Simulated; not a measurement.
Q: Charge is removed step by step from the 7s down level of Og, starting from [Rn] 5f14 6d10 7s(up 1, down 1) 7p6. Code: a radial shooting solver on a logarithmic mesh with Libxc functionals. Model: scalar-relativistic Kohn-Sham, PBE, spin-polarised, spherical densities, finite nucleus; Fermi nuclear charge, rms radius 6.14 fm (estimated from 0.836 A^(1/3) + 0.57 fm). At the starting occupation the eigenvalue is -27.767 eV. Estimate the energy to remove one whole electron from this level, the eigenvalue at the end, and how far E(n) bends from a straight line.

A: Delta-SCF 32.418 eV; final eigenvalue -37.278 eV; the deviation from the straight line is -1.189 eV at 0.5 electron removed, the largest on the grid computed. Slater's transition state (half an electron removed) gives 32.397 eV. Integrating minus the eigenvalue over the occupation (Janak's theorem) gives 32.439 eV. In this scalar-relativistic scheme the density is built from large components alone, so the theorem holds only approximately. The mean slope of the eigenvalue, de/dn, is 9.51 eV per electron.

Cost: 9 timed runs behind this needed 0.47 to 0.5 s of wall time each (median 0.48 s), on one thread (processor not recorded).
